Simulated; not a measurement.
Reactions of C2H7AlTe, SMILES `[CH3][AlH][CH2][TeH]`.

Isolated molecules relaxed with PBE0-D4/def2-TZVP; ΔE leaves out vibrations. CCSD(T)/CBS is the MP2 limit (def2-TZVPP, def2-QZVPP) plus CCSD(T) − MP2 in def2-TZVPP, frozen cores. This one scheme is used for every species. Elements past krypton have def2 core potentials. For Sn, Te outer-core shells are correlated without core-valence functions, which leaves a few kJ/mol of doubt a bond. One conformer a species, not always the lowest. Close contacts that the SMILES don't draw, and that count in the energies: Te···Al 2.86 Å in `[CH3][AlH][CH2][TeH]`.

Task: Order these by ΔE at CCSD(T)/CBS, lowest first. (An estimate is asked.)
A. `[CH3][AlH][CH2][TeH]` + H–F → `[CH3][AlH][CH2]F` + H₂Te
B. `[CH3][AlH][CH2][TeH]` + `N=CS` → `N=C(S)[TeH]` + `[CH3][AlH][CH3]`
C. `[CH3][AlH][CH2][TeH]` + `BSC` → `CSB[TeH]` + `[CH3][AlH][CH3]`
D. `[CH3][AlH][CH2][TeH]` + `C=CO[SiH2]C` → `[CH3][AlH][O][SiH2]C` + `C=CC[TeH]`
E. `[CH3][AlH][CH2][TeH]` + CH₃NH₂ → `CNC[TeH]` + `[CH3][AlH2]`
F. `[CH3][AlH][CH2][TeH]` + `[OH][SnH2][SH]` → `[CH3][AlH][SnH2][OH]` + `SC[TeH]`

Result: D (-1.77 eV), C (-0.65 eV), B (+0.27 eV), E (+1.05 eV), F (+1.16 eV), A (+1.27 eV).

Largest T1 diagnostic: 0.014, for `BSC`.

Wall times of runs on species here: PBE0-D4/def2-TZVP vibrational analysis (13 runs), 1.2 s to 2.3 min each. They ran on 2 to 4 threads of various AMD EPYC, Arm Neoverse and Intel Xeon processors (where recorded). Some shared hosts; development build.
